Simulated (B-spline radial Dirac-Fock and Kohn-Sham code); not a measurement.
Level of theory: relaxed Dirac-Fock hole states (ΔSCF) with Breit and QED corrections and a finite nucleus; a B-spline atomic structure program. No correlation.

Question: Identify the element and charge state from the binding energies below (tabulated ground configuration; the least bound level is included).

| level | binding energy (eV) |
| --- | --- |
| K | 78979.1 |
| L1 | 16222.5 |
| L2 | 15637.5 |
| M1 | 5783.2 |
| M2 | 5530.8 |
| M3 | 5149.8 |
| M4,5 | 4708.3 |

Answer: Ir⁵⁰⁺: Z = 77 with 27 electrons, [Ar] 3d9. The hydrogen-like estimate √(E/Ry) = 76.2 for the K level lies 0.8 below Z (screening lowers it, relativity raises it); the outermost level, at 4708.3 eV, fixes the charge.

Question: An atom or ion in its tabulated ground configuration has these computed binding energies (the last is its least bound level). Which is it?

| level | binding energy (eV) |
| --- | --- |
| 2p1/2 | 19377.9 |
| 2p3/2 | 16502.7 |
| 3p1/2 | 5780.4 |
| 3d3/2 | 4589.9 |
| 3d5/2 | 4453.2 |
| 4d5/2 | 1861.9 |
| 4f | 1576.2 |

Answer: Fr³⁷⁺: Z = 87 with 50 electrons, [Kr] 4d10 4f4.

Question: An atom or ion in its tabulated ground configuration has these computed binding energies (the last is its least bound level). Which is it?

| level | binding energy (eV) |
| --- | --- |
| K | 193205.8 |
| L1 | 47654.9 |
| L2 | 46726.4 |
| L3 | 36814.7 |
| M1 | 19138.7 |

Answer: Ds⁹⁸⁺: Z = 110 with 12 electrons, [Ne] 3s2. The hydrogen-like estimate √(E/Ry) = 119.2 for the K level lies 9.2 above Z (screening lowers it, relativity raises it); the outermost level, at 19138.7 eV, fixes the charge.

Question: An atom or ion in its tabulated ground configuration has these computed binding energies (the last is its least bound level). Which is it?

```
level  binding energy (eV)
   1s             101278.5
   2s              22867.0
2p1/2              22207.6
2p3/2              19591.8
   3s               8986.8
3p1/2               8718.0
3p3/2               8031.8
```

Answer: At⁶⁷⁺: Z = 85 with 18 electrons, [Ne] 3s2 3p6. The hydrogen-like estimate √(E/Ry) = 86.3 for the K level lies 1.3 above Z (screening lowers it, relativity raises it); the outermost level, at 8031.8 eV, fixes the charge.
